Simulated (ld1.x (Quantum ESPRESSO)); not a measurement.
# Cm TM: all-electron and pseudo phase curves

| Item | Value |
| --- | --- |
| Element | curium (Cm) |
| Generator | ld1.x (Quantum ESPRESSO) 7.5 |
| Type | norm-conserving Troullier–Martins (Kleinman–Bylander form) |
| Functional | LDA (PZ) |
| Relativity | fully relativistic |
| Frozen core | [Xe] 4f14 5d10 |
| Valence charge | 18 |
| Reference configuration | 5f7 6s2 6p6 6d2 7s1 7p0 |
| Partial waves | 6p (bound): rc 2.80 bohr; 6d (bound): rc 4.05 bohr; 5f (bound): rc 1.15 bohr; 6s (bound): rc 1.30 bohr |
| Local potential | the s channel |
| Core correction | Bessel-smoothed model core inside 0.80 bohr |

Open shells are filled in proportion to 2j + 1 (rel_dist='average').

Occupied shells without a wave of their own: 7s. They enter only through the test configuration that unscreens the potential, and ld1.x also counts them in the model core charge.

The phase is arctan(r·u′/u) with u = r·R(r), unwrapped; energies in Ry, scanned from -6 to 5 Ry. A pole is an energy at which the radial function vanishes at the test radius. The pseudo phase is shifted by a multiple of π to meet the all-electron one at the reference energy, and phase errors are pseudo minus all-electron; the curves can meet again beyond the range given. Levels narrower than the energy grid can be missing from the lists of poles.

| channel | radius (bohr) | reference energy (Ry) | poles, all-electron | poles, pseudo | unbroken range about the reference energy with phases within 0.05 rad | phase error 1 Ry above the reference energy (rad) |
| --- | --- | --- | --- | --- | --- | --- |
| s | 4.39 | -4.05 | 0.12, 3.16 | 0.10, 3.06 | below -0.5 | +0.000 |
| p1/2 | 4.39 | -2.54 | 0.66, 3.86 | 0.62, 3.77 | below -0.2 | -0.000 |
| p3/2 | 4.39 | -1.66 | -1.65, 1.03, 4.49 | -1.65, 0.96, 4.02 | below -0.1 | -0.001 |
| d3/2 | 4.39 | -0.16 | 0.01, 2.24 | 0.02, 2.33 | below 0.8 | +0.067 |
| d5/2 | 4.39 | -0.12 | 0.09, 2.35 | 0.09, 2.41 | below 0.9 | +0.036 |
| f5/2 | 4.39 | -0.50 | -0.49, 1.61, 4.40 | -0.49, 1.62, 4.48 | below 2.6 | +0.003 |
| f7/2 | 4.39 | -0.40 | -0.38, 1.64, 4.45 | -0.38, 1.65, 4.52 | below 2.7 | +0.004 |

A Bessel basis up to 400 Ry misses an occupied level by 0.89 Ry, so cutoffs and ghosts were not judged. ld1.x takes every shell without a wave as core, so the model core holds the 7s electrons as well and exchange and correlation see them twice. This cancels in the reference configuration, but the file is broken for other ones, and its errors say nothing about a proper core correction.

Phases in the d3/2 channel:

| E (Ry) | all-electron | pseudo |
| --- | --- | --- |
| -6.00 | 1.477 | 1.477 |
| -5.74 | 1.475 | 1.475 |
| -5.48 | 1.473 | 1.473 |
| -5.22 | 1.470 | 1.470 |
| -4.96 | 1.468 | 1.468 |
| -4.70 | 1.465 | 1.465 |
| -4.44 | 1.462 | 1.462 |
| -4.18 | 1.458 | 1.458 |
| -3.92 | 1.455 | 1.455 |
| -3.66 | 1.451 | 1.451 |
| -3.40 | 1.446 | 1.446 |
| -3.14 | 1.441 | 1.441 |
| -2.88 | 1.435 | 1.435 |
| -2.62 | 1.428 | 1.428 |
| -2.36 | 1.420 | 1.420 |
| -2.10 | 1.411 | 1.411 |
| -1.84 | 1.399 | 1.399 |
| -1.58 | 1.384 | 1.384 |
| -1.32 | 1.365 | 1.365 |
| -1.06 | 1.337 | 1.337 |
| -0.80 | 1.290 | 1.291 |
| -0.54 | 1.190 | 1.190 |
| -0.28 | 0.593 | 0.594 |
| -0.02 | -1.520 | -1.520 |
| 0.24 | -1.752 | -1.750 |
| 0.50 | -1.923 | -1.916 |
| 0.76 | -2.304 | -2.267 |
| 1.02 | -3.608 | -3.491 |
| 1.28 | -4.335 | -4.297 |
| 1.54 | -4.535 | -4.515 |
| 1.80 | -4.626 | -4.612 |
| 2.06 | -4.682 | -4.669 |
| 2.32 | -4.725 | -4.711 |
| 2.58 | -4.763 | -4.747 |
| 2.84 | -4.804 | -4.783 |
| 3.10 | -4.856 | -4.824 |
| 3.36 | -4.940 | -4.881 |
| 3.62 | -5.135 | -4.983 |
| 3.88 | -5.992 | -5.258 |
| 4.14 | -7.315 | -6.519 |
| 4.40 | -7.602 | -7.434 |
| 4.66 | -7.703 | -7.638 |
| 4.92 | -7.756 | -7.721 |

The calculation behind this took 3.2 s of wall time on one thread (processor not recorded).
